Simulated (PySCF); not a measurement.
# Pu⁴⁹⁺: ionisation energy

Pu⁴⁹⁺ [Kr] 4d9 (2D) → Pu⁵⁰⁺ [Kr] 4d8 (3F), as a difference of total energies. Computed with PySCF 2.14 in an even-tempered Gaussian basis (18 s from 6.1 bohr⁻², ratio 2.5; 14 p from 8 bohr⁻², ratio 2.5; 9 d from 8 bohr⁻², ratio 2.5; 4 f from 40 bohr⁻², ratio 2.7; 3 g from 59 bohr⁻², ratio 2.7), with the spin-free X2C one-electron Hamiltonian (Gaussian nucleus). Correlated levels: outer shells: [Ar] 3d10 frozen; virtual orbitals above 40 to 60 times the deepest correlated orbital energy dropped. The calculations carry no spin-orbit coupling.

```csv
method,ionisation energy (eV)
UHF,2868.4
LDA,2870.0
PBE,2869.7
PBE0,2870.0
r2SCAN,2869.6
MP2 (outer shells),2868.9
SCS-MP2 (outer shells),2868.8
```

Spin-orbit coupling is strong in these open shells (close to jj coupling). The scalar numbers leave it out and a first-order estimate fails, so it can dominate the gap to the real levels.

Breit and QED terms and the two-electron picture change are absent.

For comparison: 2844 ± 4 eV (theoretical estimate listed by NIST; NIST Atomic Spectra Database, ionization energies).
